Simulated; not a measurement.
`[CH3][GeH]([CH3])[CH3]` + `O[Si]Br` → `[CH3][Ge]([CH3])([CH3])[Br]` + `O[SiH]` at 700 K and 1 bar (redistribution).

Computed with an electronic-structure code on PBE0-D4/def2-TZVP structures; ΔE is electronic, products minus reactants. CBS: MP2 limit from def2 TZ/QZ plus the TZ coupled-cluster correction, frozen cores. This one scheme is used for every species. For Br, Ge outer-core shells are correlated without core-valence functions, which leaves a few kJ/mol of doubt a bond. Scalar relativity is left out up to krypton. One conformer a species, not always the lowest.

```tsv
species	CCSD(T)/CBS energy (Eh)	H − E (kJ/mol)	S (J/(mol·K))
`[CH3][GeH]([CH3])[CH3]`	-2196.31324	399.5	488.7
`O[Si]Br`	-2938.23569	79.1	346.3
`[CH3][Ge]([CH3])([CH3])[Br]`	-4769.09095	391.0	543.0
`O[SiH]`	-365.43832	87.6	287.3
```

H − E and S are ideal-gas, rigid-rotor, harmonic terms from PBE0-D4/def2-TZVP, for one conformer and one mirror image of each species. 1 Eh = 2625.50 kJ/mol, R = 8.31446 J/(mol·K).

**Question.** By hand: ΔE, ΔH, ΔS and ΔG.

**Answer.** ΔE = (-4769.09095) + (-365.43832) − (-2196.31324) − (-2938.23569) = 0.01966 Eh = 51.6 kJ/mol. Δ(H − E) = 391.0 + 87.6 − 399.5 − 79.1 = 0.0, so ΔH = 51.6 kJ/mol. ΔS = 543.0 + 287.3 − 488.7 − 346.3 = -4.7 J/(mol·K). ΔG = 51.6 − 700 × (-4.7)/1000 = 54.9 kJ/mol.

**Question.** By hand: the equilibrium constant, and the temperature at which ΔG would vanish if ΔH and ΔS stayed fixed.

**Answer.** log₁₀ K = −ΔG/(RT ln 10) = -4.1. ΔH and −TΔS have one sign here, so there is no such temperature. One of them is within its doubt of zero, so this could turn.

The number of gas molecules stays the same, so ΔS is small and ΔH decides. A doubt of 5 kJ/mol in ΔE shifts log₁₀ K by 0.4 here. Other conformers and mirror images would add mixing entropy, several J/(mol·K) or more a flexible species. These are equilibria of isolated gas molecules and say nothing of rates. Largest T1 diagnostic: 0.016 (customary marks: 0.02 for closed shells, 0.045 for open ones).

Wall times of runs on species here (4 to 14 atoms): PBE0-D4/def2-TZVP relaxation (4 runs), 2.1 to 75 s each on 2 to 4 threads, plus one NVIDIA H100 GPU for one of the runs; PBE0-D4/def2-TZVP vibrational analysis (4 runs), 6 s to 2.8 min each on 2 to 4 threads, plus one NVIDIA H100 GPU for one of the runs. They ran on various AMD EPYC, Arm Neoverse and Intel Xeon processors (where recorded). Some hosts and some GPUs were shared, so the times are rough. The program was a development build.
